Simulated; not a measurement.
Values are calculated unless marked as measured or tabulated.
Polarisability of neutral berkelium, [Rn] 5f9 7s2, at imaginary frequency. Code: a radial shooting solver on a logarithmic mesh with Libxc functionals. Model: scalar-relativistic Kohn-Sham, PBE, spin-polarised, spherical densities, finite nucleus; open shells are filled with parallel spins first (spin-orbit coupling, left out, can overturn this in heavy ions); Fermi nuclear charge, rms radius 5.82 fm (estimated from 0.836 A^(1/3) + 0.57 fm). Response by self-consistent Sternheimer equations with the Hartree and adiabatic LDA kernel, the relativistic mass of each level held fixed and spin-orbit coupling left out.

w (hartree)  alpha1(iw) (bohr^3)
0.00266                    132.9
0.0143                     131.4
0.0360                     123.9
0.0697                     105.1
0.118                      77.32
0.186                      50.68
0.280                      31.54
0.413                      19.72
0.605                      12.67
0.892                      8.247
1.35                       5.196
2.12                       2.994
3.59                       1.475
6.94                      0.5500
17.5                      0.1210

Static values: alpha1 = 133.0 bohr^3 (19.70 angstrom^3; uncoupled 251.3). C6 = 1988, triple-dipole C9 = 185900 atomic units. One-pole (London) frequency 4 C6 / (3 alpha1^2) = 0.150 hartree, against 0.073 for minus the highest occupied eigenvalue. Recommended static value: 125 bohr^3 (Schwerdtfeger and Nagle, 2023 table).

Time and hardware: the calculation behind this took 2.9 s (wall time) on one thread (processor not recorded).
